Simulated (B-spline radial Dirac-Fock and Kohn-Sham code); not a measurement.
Scattering functions of Yb³⁰⁺

System: Yb³⁰⁺, [Kr] 4d4.

Input of the calculation (task.json; shells as n, l, electrons):

```json
{"items": [{
  "Z": 70,
  "q": 30,
  "cfg": [[1, 0, 2], [2, 0, 2], [2, 1, 6], [3, 0, 2], [3, 1, 6], [3, 2, 10], [4, 0, 2], [4, 1, 6], [4, 2, 4]],
  "A": 174,
  "rrms": 5.3108,
  "do": ["scatter"],
  "s": [0.0, 0.07, 0.09, 0.11, 0.14, 0.18, 0.22, 0.27, 0.34, 0.42, 0.53, 0.65, 0.81, 1.01, 1.26, 1.56, 1.94, 2.41, 3.0, 3.73, 4.63, 5.76, 7.16],
  "pz": [0, 0.1, 0.14, 0.18, 0.25, 0.34, 0.46, 0.63, 0.86, 1.2, 1.6, 2.1, 2.9, 4.0, 5.4, 7.3, 9.9, 14.0, 18.0, 25.0, 34.0],
  "hv_scatter": [1000, 10000, 17479.3, 20000, 50000, 100000, 200000, 500000]
}]}
```

Command: `python xray_run.py task.json out`

These are calculated numbers from a radial atomic solver; the model is configuration-average Dirac-Fock orbitals. f₀ is the Fourier transform of the spherical electron density, S the Waller-Hartree incoherent function, and s = sin θ/λ.

| s (Å⁻¹) | f₀ | S |
| --- | --- | --- |
| 0 | 40.000 | 0.000 |
| 0.07 | 39.862 | 0.123 |
| 0.09 | 39.772 | 0.203 |
| 0.11 | 39.661 | 0.302 |
| 0.14 | 39.453 | 0.485 |
| 0.18 | 39.103 | 0.792 |
| 0.22 | 38.674 | 1.165 |
| 0.27 | 38.032 | 1.714 |
| 0.34 | 36.960 | 2.612 |
| 0.42 | 35.526 | 3.775 |
| 0.53 | 33.298 | 5.511 |
| 0.65 | 30.692 | 7.451 |
| 0.81 | 27.233 | 9.947 |
| 1.01 | 23.359 | 12.793 |
| 1.26 | 19.568 | 15.897 |
| 1.56 | 16.383 | 18.987 |
| 1.94 | 13.510 | 22.042 |
| 2.41 | 10.614 | 24.974 |
| 3 | 7.792 | 27.888 |
| 3.73 | 5.792 | 30.622 |
| 4.63 | 4.686 | 33.034 |
| 5.76 | 3.788 | 35.091 |
| 7.16 | 2.785 | 36.686 |

f₀ starts at the number of electrons, 40, and has fallen to half at s ≈ 1.23 Å⁻¹. The sum of ⟨r²⟩ over the electrons is 3.831 bohr².
